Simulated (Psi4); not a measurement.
## Nuclear repulsion and electron count by hand

System: P2, charge +1, doublet, at a GFN2-xTB geometry (a state made from the parent by changing its charge; the spin is typed, not shown lowest). Level: M06-2X/STO-3G in Psi4 1.11. Sums are taken with unrounded values, so a last digit can differ.

Coordinates (Å):

```
atom        x        y         z
----  -------  -------  --------
P1    0.00000  0.00000  -0.98494
P2    0.00000  0.00000   0.98494
```

Task: Work out the nuclear repulsion energy and the numbers of alpha and beta electrons.

Result: In atomic units each pair adds Z_i Z_j / r_ij, with r in bohr (1 bohr = 0.529177 Å).
| pair | r (Å) | r (bohr) | Z_i Z_j | term (Eh) |
|---|---|---|---|---|
| P1-P2 | 1.9699 | 3.7225 | 225 | 60.4428 |
The sum is 60.4428 Eh; Psi4 gives 60.4428 Eh. The atomic numbers add up to 30, so at charge +1 there are 29 electrons; multiplicity 2 means 1 unpaired, so 15 alpha and 14 beta.
